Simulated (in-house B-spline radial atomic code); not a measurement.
Ionisation energies with and without relativity, with size and susceptibility from the Dirac run. Dirac energy differences include first-order Breit, QED and recoil terms. NIST's values go from ground level to ground level; the uncertainty of those that are theory runs from under 0.1 % in few-electron ions to several per cent in heavy many-electron ones. Computed with a radial B-spline atomic code at the basis-set limit: non-relativistic Hartree-Fock and Dirac-Hartree-Fock, averages of the configuration (point nuclei without relativity, finite nuclei with it).

For ions that NIST doesn't list, the configuration is carried over from the isoelectronic series.

| ion | configuration | configuration after | ionisation non-relativistic (eV) | ionisation Dirac Breit and QED (eV) | tabulated value (eV) | radius at density 0.001 (bohr) | diamagnetic susceptibility (10⁻⁶ cm³/mol) |
| --- | --- | --- | --- | --- | --- | --- | --- |
| K | [Ar] 4s1 | [Ne] 3s2 3p6 | 4.006 | 4.020 | 4.340664 | 4.348 | -40.347 |
| Zn | [Ar] 3d10 4s2 | [Ar] 3d10 4s1 | 7.635 | 7.786 | 9.394197 | 4.313 | -27.234 |
| Zr | [Kr] 4d2 5s2 | [Kr] 4d2 5s1 | 5.440 | 5.600 | 6.634126 | 5.153 | -54.626 |
| Mo | [Kr] 4d5 5s1 | [Kr] 4d5 | 5.337 | 5.610 | 7.09243 | 4.707 | -46.177 |
| Rh | [Kr] 4d8 5s1 | [Kr] 4d8 | 5.712 | 6.074 | 7.4589 | 4.429 | -41.476 |
| Te | [Kr] 4d10 5s2 5p4 | [Kr] 4d10 5s2 5p3 | 8.960 | 8.923 | 9.009808 | 4.639 | -49.569 |
| Rg | [Rn] 5f14 6d10 7s1 | [Rn] 5f14 6d9 7s1 | 12.372 | 9.283 | - | 4.34 | -61.602 |

Run times: 28 timed runs behind this took 0.03 to 3.8 s of wall time each (median 0.57 s), on one thread (processor not recorded).
